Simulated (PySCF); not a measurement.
Al(H)(Me)(Et) (C3H9Al), SMILES C[CH2][AlH][CH3]. Atoms are numbered in the order given.

```xyz
13

Al     0.0975    -0.2556     0.7149
H     -0.0321    -1.7844     1.1665
C      0.5397     1.0943     2.0630
H      1.5019     0.8640     2.5557
H     -0.2100     1.1055     2.8751
H      0.6100     2.1198     1.6647
C     -0.1874     0.2410    -1.1673
C     -0.5242    -0.8765    -2.1617
H      0.7161     0.7923    -1.5008
H     -0.9782     1.0195    -1.1829
H     -1.4488    -1.4079    -1.8813
H      0.2721    -1.6381    -2.2054
H     -0.6674    -0.5004    -3.1895
```

Geometry: r2SCAN-D4/def2-SVP. The structure was generated by enumeration; whether it is a known compound was not checked. Other conformers were not sampled.

Two levels are set side by side: PBE/pcSseg-1 (PySCF) and B3LYP/pcSseg-1 (PySCF). GIAO shifts against TMS (¹H), TMS (¹³C) at the same level; non-relativistic, no solvent, atoms listed together averaged. Differences are taken from unrounded values.

```csv
quantity,B3LYP,PBE,PBE minus B3LYP
δ(¹H) of H2 (ppm),5.65,5.99,0.34
δ(¹³C) of C3 (ppm),-4.5,-3.9,0.6
δ(¹³C) of C7 (ppm),12.2,13.7,1.5
δ(¹³C) of C8 (ppm),13.9,13.5,-0.3
"δ(¹H) of H9, H10 (ppm)",0.63,0.77,0.13
```

Rough cost on one machine, each run with all the roots and properties that it gave: B3LYP against PBE within a factor of 2.
